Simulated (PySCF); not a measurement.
A mixed set of molecules. The calculation used TDDFT PBE0/def2-SVPD, vertical, gas phase, core orbitals frozen in the response in PySCF. Geometries: PBE0-D3(BJ)/def2-SVP; one conformer of each isolated species. Triplets are in the Tamm–Dancoff approximation. Atoms past krypton carry core potentials; spin–orbit coupling is left out.

Question: Rank by computed S1–T1 gap, highest first.
A. `CN[Si@@H](N)C1=CC=CO1`
B. `N#C[Si@@H](O)N1CCCC1`
C. `N#[C][Ru+]1234(<-[C-]#[O+])(<-[C-]#[O+])<-[cH]5[cH]->1[cH]->2[cH-]->3[cH]->45`
D. `CCO[SiH2]N1C=CN=C1`
E. `C=CCC1=CCC=CC1`
F. `[N]#[Mo]([NH2])([NH2])[NH2]`
G. `C#C[Si]1(OC)NCCN1`

Answer: D (1.73 eV), A (1.59 eV), E (1.35 eV), F (0.81 eV), G (0.63 eV), C (0.45 eV), B (0.33 eV).

```csv
SMILES,S1−T1 (eV),S1 (eV),T1 (eV),S1 mainly,T1 mainly,f(S1)
CCO[SiH2]n1ccnc1,1.73,6.00,4.26,H→L (92%),H→L (75%),0.045
CN[Si@@H](N)c1ccco1,1.59,5.42,3.83,H→L (51%),H→L (52%),0.007
C=CCC1=CCC=CC1,1.35,5.46,4.10,H→L (96%),H→L (50%),0.015
[N]#[Mo]([NH2])([NH2])[NH2],0.81,4.99,4.19,H→L/L+1 (≥85%),H→L/L+1 (≥91%),0.051
C#C[Si]1(OC)NCCN1,0.63,5.41,4.78,H→L (96%),H→L (24%),0.028
N#[C][Ru+]1234(<-[C-]#[O+])(<-[C-]#[O+])<-[cH]5[cH]->1[cH]->2[cH-]->3[cH]->45,0.45,4.40,3.95,H→L+1 (60%),H→L (83%),0.000
N#C[Si@@H](O)N1CCCC1,0.33,5.12,4.79,H→L (95%),H→L (97%),0.032
```

H and L stand for HOMO and LUMO. A slash joins orbitals within 0.01 eV of each other, whose weights are summed (≥ marks a lower bound). For `N#[C][Ru+]1234(<-[C-]#[O+])(<-[C-]#[O+])<-[cH]5[cH]->1[cH]->2[cH-]->3[cH]->45` the leading configurations of S1 and T1 differ. Singlets come from full response and triplets from the Tamm–Dancoff approximation.

Timing: 7 timed runs behind this (TDDFT PBE0/def2-SVPD; inputs of 11 to 21 atoms) needed 63 s to 13 min of wall time each (median 7.3 min), on one thread of various AMD EPYC, Arm Neoverse and Intel Xeon processors (where recorded). Some hosts were shared with other jobs.
